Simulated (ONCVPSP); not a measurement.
**Mg (Z = 12) ONCV: all-electron and pseudo phase curves**

ONCVPSP 4.0.1 input, shortened (lines: element, Z, core and valence counts, functional; n l f; lmax; l rc ep ncon nbas qcut; lloc lpopt rc5 dvloc0; l nproj debl; icmod fcfact rcfact), PBE, scalar-relativistic:

```
  Mg 12.00    1    3        4      upf
    1    0    2.00
    2    0    2.00
    2    1    6.00
    3    0    2.00
    1
    0    1.30    0.00    4    8    7.30
    1    0.65    0.00    3    7   26.90
    4    5    0.65    2.00
    0    3    2.70
    1    2    3.10
    3    5.50    1.70
```

The phase is arctan(r·R′/R) of the radial function R(r), unwrapped; energies in Ha, scanned from -4 to 5 Ha. A pole is an energy at which the radial function vanishes at the test radius. The pseudo phase is shifted by a multiple of π to meet the all-electron one at the reference energy, and phase errors are pseudo minus all-electron; the curves can meet again beyond the range given. Levels narrower than the energy grid can be missing from the lists of poles.

Problem. For each channel, where are the poles, and over which energies does the pseudopotential scatter like the atom?

Solution.

```csv
channel,radius (bohr),reference energy (Ha),"poles, all-electron","poles, pseudo",unbroken range about the reference energy with phases within 0.05 rad,phase error 1 Ha above the reference energy (rad)
s,1.32,-0.17,-2.51,-2.51,the whole range,+0.000
p,0.66,-1.71,4.59,4.59,the whole range,-0.000
```

Phases in the s channel:

```tsv
E (Ha)	all-electron	pseudo
-3.98	0.759	0.759
-3.74	0.482	0.482
-3.50	-0.060	-0.060
-3.26	-0.761	-0.761
-3.02	-1.203	-1.203
-2.78	-1.429	-1.429
-2.54	-1.560	-1.560
-2.30	-1.647	-1.647
-2.06	-1.712	-1.712
-1.82	-1.766	-1.766
-1.58	-1.814	-1.814
-1.34	-1.859	-1.859
-1.10	-1.904	-1.904
-0.86	-1.951	-1.951
-0.62	-2.003	-2.003
-0.38	-2.060	-2.060
-0.14	-2.127	-2.127
0.10	-2.206	-2.206
0.34	-2.303	-2.303
0.58	-2.423	-2.423
0.82	-2.574	-2.574
1.06	-2.760	-2.760
1.30	-2.981	-2.981
1.54	-3.223	-3.223
1.78	-3.463	-3.462
2.02	-3.676	-3.676
2.26	-3.852	-3.852
2.50	-3.993	-3.993
2.74	-4.105	-4.105
2.98	-4.194	-4.194
3.22	-4.265	-4.265
3.46	-4.324	-4.324
3.70	-4.372	-4.372
3.94	-4.413	-4.413
4.18	-4.448	-4.448
4.42	-4.479	-4.479
4.66	-4.505	-4.505
4.90	-4.529	-4.529
```

Run time: the ONCVPSP run behind this needed 3.4 s (wall time) on one thread (processor not recorded).
